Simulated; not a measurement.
All-electron atom: Fm V in [Rn] 5f10.

All-electron calculation, scalar-relativistic Kohn-Sham, PBEsol, spin-unpolarised, spherical densities, point nucleus. Program: a radial shooting solver on a logarithmic mesh with Libxc functionals.

Energy parts (eV):
total: -944841.60
kinetic: 1161151.51
electron-nucleus: -2433903.59
Hartree: 342637.77
exchange-correlation: -14727.30

Orbitals (lengths in bohr, moments of r in powers of bohr):
| orbital | occ. | eigenvalue (eV) | <r^2> | <1/r> |
|---|---|---|---|---|
| 1s | 2 | -142997.8 | 0.0002039 | 145.0 |
| 2s | 2 | -27669.77 | 0.003014 | 34.16 |
| 2p | 6 | -22190.00 | 0.002845 | 26.91 |
| 3s | 2 | -7202.128 | 0.01937 | 12.45 |
| 3p | 6 | -5711.932 | 0.02162 | 10.45 |
| 3d | 10 | -4595.576 | 0.01815 | 9.592 |
| 4s | 2 | -1955.739 | 0.08786 | 5.454 |
| 4p | 6 | -1471.460 | 0.1054 | 4.665 |
| 4d | 10 | -1046.260 | 0.1140 | 4.208 |
| 4f | 14 | -616.1662 | 0.1078 | 3.869 |
| 5s | 2 | -486.7321 | 0.3574 | 2.526 |
| 5p | 6 | -331.2261 | 0.4628 | 2.140 |
| 5d | 10 | -185.1879 | 0.6211 | 1.802 |
| 6s | 2 | -105.5565 | 1.660 | 1.091 |
| 6p | 6 | -67.6490 | 2.529 | 0.8598 |
| 5f | 10 | -51.5649 | 1.247 | 1.284 |
| 6d | 0 | -35.2586 | 4.944 | 0.6013 |
| 7s | 0 | -34.1160 | 8.101 | 0.4714 |

The highest occupied level is 5f at -51.565 eV. The density falls to 0.001 e/bohr^3 at r = 3.15 bohr. For comparison, the ionisation energy in NIST's Atomic Spectra Database is 55 eV (theoretical). In exact Kohn-Sham theory the highest level is minus the ionisation energy, but local and semilocal functionals leave it too shallow, through self-interaction and a potential that decays too fast; potentials with the right tail come closer.

Beside tabulated values, note that spin-unpolarised runs miss the spin-polarisation part of the exchange energy of open shells, and scalar-relativistic runs lack spin-orbit coupling.

The calculation behind this took 0.16 s on one thread (processor not recorded).
